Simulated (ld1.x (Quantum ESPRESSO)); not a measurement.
## Building the PAW potential for Ba (BP86, scalar-relativistic).

ld1.x (Quantum ESPRESSO) 7.5 was run on this input:

```
&input
   title='Ba', zed=56., rel=1, dft='BP', iswitch=3,
   config='[Xe] 5d0 6s1 6p1',
   nld=3, rlderiv=5.10, eminld=-5.0, emaxld=5.0, deld=0.02
 /
 &inputp
   pseudotype=3, lpaw=.true., tm=.true., lloc=-2, rcloc=3.15,
   nlcc=.true., rcore=1.75,
   which_augfun='BESSEL', rmatch_augfun=1.80,
   file_pseudopw='Ba.UPF', file_wfcaegen='ae.wfc', file_wfcncgen='nc.wfc', file_beta='beta', file_chi='chi', file_wfcusgen='us.wfc'
 /
6
5S  1  0   2.00   0.00  2.10  2.15  0.0
6S  2  0   1.00   0.00  2.10  2.15  0.0
5P  2  1   6.00   0.00  2.75  3.30  0.0
6P  3  1   1.00   0.00  2.75  3.30  0.0
5D  3  2   0.00   0.00  3.95  4.70  0.0
5D  3  2   0.00   0.90  3.95  4.70  0.0
 &test
   configts(1)='5s2 5p6 5d0 6s1 6p1'
 /
```

Command:

```bash
ld1.x < Ba.in > Ba.out
```

Resulting log (shortened: banner, matrices, multipoles, cross overlaps and the repeated all-electron block are left out):

```
Program LD1 v.7.5
     --------------------------- All-electron run ----------------------------

     Ba
     scalar relativistic calculation

     atomic number is 56.00
     dft =BP   lsd =0 sic =0 latt =0  beta=0.20 tr2=1.0E-14
     Exchange-correlation= BP
                           (   1   1   1   1   0   0   0)
     mesh =1251 r(mesh) =  99.44933 a.u. xmin = -7.00 dx = 0.01250
     1 Ry =  13.60569312 eV, c = 137.03599908

     n l     nl                  e(Ry)          e(Ha)          e(eV)
     1 0     1S 1( 2.00)     -2739.1335     -1369.5668    -37267.8101
     2 0     2S 1( 2.00)      -433.0155      -216.5077     -5891.4758
     2 1     2P 1( 6.00)      -388.2973      -194.1487     -5283.0545
     3 0     3S 1( 2.00)       -91.4788       -45.7394     -1244.6318
     3 1     3P 1( 6.00)       -77.1438       -38.5719     -1049.5952
     4 0     4S 1( 2.00)       -18.0174        -9.0087      -245.1395
     4 1     4P 1( 6.00)       -13.3940        -6.6970      -182.2340
     3 2     3D 1(10.00)       -56.3233       -28.1617      -766.3179
     5 0     5S 1( 2.00)        -2.5663        -1.2831       -34.9161
     5 1     5P 1( 6.00)        -1.4647        -0.7323       -19.9279
     4 2     4D 1(10.00)        -6.6827        -3.3414       -90.9228
     5 2     5D 1( 0.00)        -0.2170        -0.1085        -2.9531
     6 0     6S 1( 1.00)        -0.2895        -0.1448        -3.9393
     6 1     6P 1( 1.00)        -0.1336        -0.0668        -1.8179

     final scf error:  6.8E-15 reached in  22 iterations

     Etot =  -16273.631449 Ry,   -8136.815724 Ha, -221414.035490 eV

     Ekin =   17180.099885 Ry,    8590.049942 Ha,  233747.166855 eV
     Encl =  -39369.922833 Ry,  -19684.961416 Ha, -535655.088340 eV
     Eh   =    6313.714824 Ry,    3156.857412 Ha,   85902.466358 eV
     Exc  =    -397.523325 Ry,    -198.761662 Ha,   -5408.580363 eV

     normalization and overlap integrals

     s(1S/1S) =  1.000000  <r> =   0.0256  <r2> =    0.0009  r(max) =   0.0164
     s(2S/2S) =  1.000000  <r> =   0.1097  <r2> =    0.0142  r(max) =   0.0930
     s(2P/2P) =  1.000000  <r> =   0.0962  <r2> =    0.0113  r(max) =   0.0742
     s(3S/3S) =  1.000000  <r> =   0.2919  <r2> =    0.0974  r(max) =   0.2657
     s(3P/3P) =  1.000000  <r> =   0.2899  <r2> =    0.0974  r(max) =   0.2591
     s(4S/4S) =  1.000000  <r> =   0.6738  <r2> =    0.5123  r(max) =   0.6217
     s(4P/4P) =  1.000000  <r> =   0.7155  <r2> =    0.5822  r(max) =   0.6535
     s(3D/3D) =  1.000000  <r> =   0.2666  <r2> =    0.0839  r(max) =   0.2148
     s(5S/5S) =  1.000000  <r> =   1.6363  <r2> =    3.0102  r(max) =   1.4728
     s(5P/5P) =  1.000000  <r> =   1.9152  <r2> =    4.1625  r(max) =   1.6689
     s(4D/4D) =  1.000000  <r> =   0.8005  <r2> =    0.7444  r(max) =   0.6957
     s(5D/5D) =  1.000000  <r> =   3.3724  <r2> =   13.7872  r(max) =   2.4282
     s(6S/6S) =  1.000000  <r> =   4.6716  <r2> =   24.6569  r(max) =   4.0538
     s(6P/6P) =  1.000000  <r> =   6.1726  <r2> =   43.0810  r(max) =   5.3369

     ------------------------ End of All-electron run ------------------------

     --------------------- Generating PAW atomic setup --------------------

      Generating local potential from pseudized AE potential:
      Matching radius rcloc =   3.1500
      Enforcing V''(0)=0 (lloc=-2)

      Local pseudo, rcloc= 3.157 Estimated cut-off energy=     3.34 Ry

      Computing core charge for nlcc:

       r > 1.75 : true rho core
       r < 1.75 : rho core = a sin(br)/r    a=   0.85  b=   1.62

      Integrated core pseudo-charge :   1.07
      Wfc-us  5S rcutus= 2.170  Estimated cut-off energy=    11.10 Ry
      Wfc-us  6S rcutus= 2.170  Estimated cut-off energy=    20.15 Ry
      Wfc-us  5P rcutus= 3.319  Estimated cut-off energy=     7.90 Ry
      Wfc-us  6P rcutus= 3.319  Estimated cut-off energy=    14.78 Ry
      Wfc-us  5D rcutus= 4.710  Estimated cut-off energy=     5.28 Ry
      Wfc-us  5D rcutus= 4.710  Estimated cut-off energy=     5.26 Ry

     Required augmentation: BESSEL   radius:    1.800000
     Suggested rho cutoff for augmentation:  29.93 Ry

     Estimated PAW energy = -438.542980 Ryd

     ------------------- End of pseudopotential generation -------------------

     Computing logarithmic derivative in   5.10856
     Message from routine run_pseudo:
     Warning: convergence not achieved
     Computing logarithmic derivative in   5.10856
     Computing the partial wave expansion
     R is outside the sphere for l=    0 j= 0.00
     R is outside the sphere for l=    0 j= 0.00
     R is outside the sphere for l=    1 j= 0.00
     R is outside the sphere for l=    1 j= 0.00
     R is outside the sphere for l=    2 j= 0.00
     R is outside the sphere for l=    2 j= 0.00

     ---------------------- Testing the pseudopotential ----------------------

     Ba
     scalar relativistic calculation

     atomic number is 56.00   valence charge is 10.00
     dft = SLA  PZ   B88  P86   lsd =0 sic =0 latt =0  beta=0.20 tr2=1.0E-14
     mesh =1251 r(mesh) =  99.44933 xmin = -7.00 dx = 0.01250

     n l     nl             e AE (Ry)        e PS (Ry)    De AE-PS (Ry)
     1 0     5S   1( 2.00)       -2.56628       -2.56626       -0.00002
     2 1     5P   1( 6.00)       -1.46468       -1.46465       -0.00002
     3 2     5D   1( 0.00)       -0.21705       -0.21704       -0.00001
     2 0     6S   1( 1.00)       -0.28953       -0.28953       -0.00000
     3 1     6P   1( 1.00)       -0.13362       -0.13361       -0.00000

     eps = 2.4E-11  iter =201

     Etot =  -16273.631449 Ry,   -8136.815724 Ha, -221414.035490 eV
     Etotps =  -438.542980 Ry,    -219.271490 Ha,   -5966.681211 eV

     Ekin =      89.524096 Ry,      44.762048 Ha,    1218.037382 eV
     Encl =    -169.314828 Ry,     -84.657414 Ha,   -2303.645584 eV
     Ehrt =      38.771144 Ry,      19.385572 Ha,     527.508288 eV
     Ecxc =    -397.523393 Ry,    -198.761697 Ha,   -5408.581296 eV
     (Ecc =      -0.720762 Ry,      -0.360381 Ha,      -9.806460 eV)

     ---------------------- End of pseudopotential test ----------------------
```

Generation and configuration tests took about 8.5 s on one core of a shared server CPU.

Transferability test of the new file with ld1.x, input:

```
&input
   title='Ba', zed=56., rel=1, dft='BP', iswitch=2,
   config='[Xe] 5d0 6s1 6p1'
 /
 &test
   file_pseudo='Ba.UPF', nconf=8,
   configts(1)='5s2 5p6 5d0 6s1 6p1',
   configts(2)='5s2 5p6 5d0 6s2 6p0',
   configts(3)='5s2 5p6 5d0 6s1 6p0',
   configts(4)='5s2 5p6 5d0 6s0 6p0',
   configts(5)='5s2 5p6 5d1 6s0 6p0',
   configts(6)='5s2 5p5 5d0 6s2 6p0',
   configts(7)='5s1 5p6 5d0 6s2 6p0',
   configts(8)='5s2 5p6 5d0.5 6s1.5 6p0'
 /
```

```bash
ld1.x < Ba.test.in > Ba.test.out
```

Pseudopotential blocks of its output, shortened (energy terms left out; the distinct warnings before each block abridged to one line each):

```
     Warning: convergence not achieved
     ---------------------- Testing the pseudopotential ----------------------

     n l     nl             e AE (Ry)        e PS (Ry)    De AE-PS (Ry)
     1 0     5S   1( 2.00)       -2.56628       -2.56626       -0.00002
     2 1     5P   1( 6.00)       -1.46468       -1.46465       -0.00002
     3 2     5D   1( 0.00)       -0.21705       -0.21704       -0.00001
     2 0     6S   1( 1.00)       -0.28953       -0.28953       -0.00000
     3 1     6P   1( 1.00)       -0.13362       -0.13361       -0.00000

     eps = 1.4E-11  iter =201

     Etot =  -16273.631449 Ry,   -8136.815724 Ha, -221414.035490 eV
     Etotps =  -438.542980 Ry,    -219.271490 Ha,   -5966.681211 eV

     ---------------------- End of pseudopotential test ----------------------

          Warning: convergence not achieved
     ---------------------- Testing the pseudopotential ----------------------

     n l     nl             e AE (Ry)        e PS (Ry)    De AE-PS (Ry)
     1 0     5S   1( 2.00)       -2.48165       -2.48302        0.00137
     2 1     5P   1( 6.00)       -1.38230       -1.38338        0.00108
     3 2     5D   1( 0.00)       -0.15678       -0.15717        0.00039
     2 0     6S   1( 2.00)       -0.24643       -0.24649        0.00006
     3 1     6P   1( 0.00)       -0.09651       -0.09641       -0.00011

     eps = 7.8E-12  iter =201

     Etot =  -16273.784079 Ry,   -8136.892039 Ha, -221416.112123 eV
     Etotps =  -438.695718 Ry,    -219.347859 Ha,   -5968.759315 eV
     dEtot_ae =      -0.152630 Ry
     dEtot_ps =      -0.152738 Ry,   Delta E=       0.000108 Ry

     ---------------------- End of pseudopotential test ----------------------

          Warning: convergence not achieved
     ---------------------- Testing the pseudopotential ----------------------

     n l     nl             e AE (Ry)        e PS (Ry)    De AE-PS (Ry)
     1 0     5S   1( 2.00)       -2.90113       -2.90221        0.00108
     2 1     5P   1( 6.00)       -1.79833       -1.79915        0.00082
     3 2     5D   1( 0.00)       -0.53059       -0.53113        0.00054
     2 0     6S   1( 1.00)       -0.57115       -0.57121        0.00006
     3 1     6P   1( 0.00)       -0.37624       -0.37611       -0.00013

     eps = 1.1E-12  iter =201

     Etot =  -16273.378292 Ry,   -8136.689146 Ha, -221410.591122 eV
     Etotps =  -438.289823 Ry,    -219.144912 Ha,   -5963.236832 eV
     dEtot_ae =       0.253156 Ry
     dEtot_ps =       0.253157 Ry,   Delta E=      -0.000001 Ry

     ---------------------- End of pseudopotential test ----------------------

          Warning: convergence not achieved
     ---------------------- Testing the pseudopotential ----------------------

     n l     nl             e AE (Ry)        e PS (Ry)    De AE-PS (Ry)
     1 0     5S   1( 2.00)       -3.38868       -3.38941        0.00073
     2 1     5P   1( 6.00)       -2.27886       -2.27937        0.00051
     3 2     5D   1( 0.00)       -0.94785       -0.94831        0.00047
     2 0     6S   1( 0.00)       -0.89147       -0.89152        0.00005
     3 1     6P   1( 0.00)       -0.64743       -0.64746        0.00003

     eps = 2.2E-13  iter =201

     Etot =  -16272.641783 Ry,   -8136.320891 Ha, -221400.570399 eV
     Etotps =  -437.553193 Ry,    -218.776597 Ha,   -5953.214471 eV
     dEtot_ae =       0.989666 Ry
     dEtot_ps =       0.989787 Ry,   Delta E=      -0.000121 Ry

     ---------------------- End of pseudopotential test ----------------------

          Warning: convergence not achieved
     ---------------------- Testing the pseudopotential ----------------------

     n l     nl             e AE (Ry)        e PS (Ry)    De AE-PS (Ry)
     1 0     5S   1( 2.00)       -2.76595       -2.76848        0.00253
     2 1     5P   1( 6.00)       -1.67341       -1.67517        0.00177
     3 2     5D   1( 1.00)       -0.44116       -0.44211        0.00095
     2 0     6S   1( 0.00)       -0.50095       -0.50054       -0.00041
     3 1     6P   1( 0.00)       -0.31688       -0.31629       -0.00059

     eps = 5.4E-12  iter =201

     Etot =  -16273.327052 Ry,   -8136.663526 Ha, -221409.893955 eV
     Etotps =  -438.239440 Ry,    -219.119720 Ha,   -5962.551341 eV
     dEtot_ae =       0.304397 Ry
     dEtot_ps =       0.303540 Ry,   Delta E=       0.000857 Ry

     ---------------------- End of pseudopotential test ----------------------

          Warning: convergence not achieved
     Warning: n=1, l=0 expected 0 nodes, found 1
     ---------------------- Testing the pseudopotential ----------------------

     n l     nl             e AE (Ry)        e PS (Ry)    De AE-PS (Ry)
     1 0     5S   1( 2.00)       -3.20732       -3.20204       -0.00528  !
     2 1     5P   1( 5.00)       -2.06983       -2.06518       -0.00465
     3 2     5D   1( 0.00)       -0.70306       -0.69857       -0.00449
     2 0     6S   1( 2.00)       -0.67201       -0.67148       -0.00053
     3 1     6P   1( 0.00)       -0.44469       -0.44952        0.00483

     eps = 2.9E-12  iter =201

     Etot =  -16272.066490 Ry,   -8136.033245 Ha, -221392.743140 eV
     Etotps =  -436.978561 Ry,    -218.489281 Ha,   -5945.396204 eV
     dEtot_ae =       1.564959 Ry
     dEtot_ps =       1.564419 Ry,   Delta E=       0.000540 Ry

     ---------------------- End of pseudopotential test ----------------------
```

The test run then stopped with an error in new_paw_hamiltonian: “negative rho”.
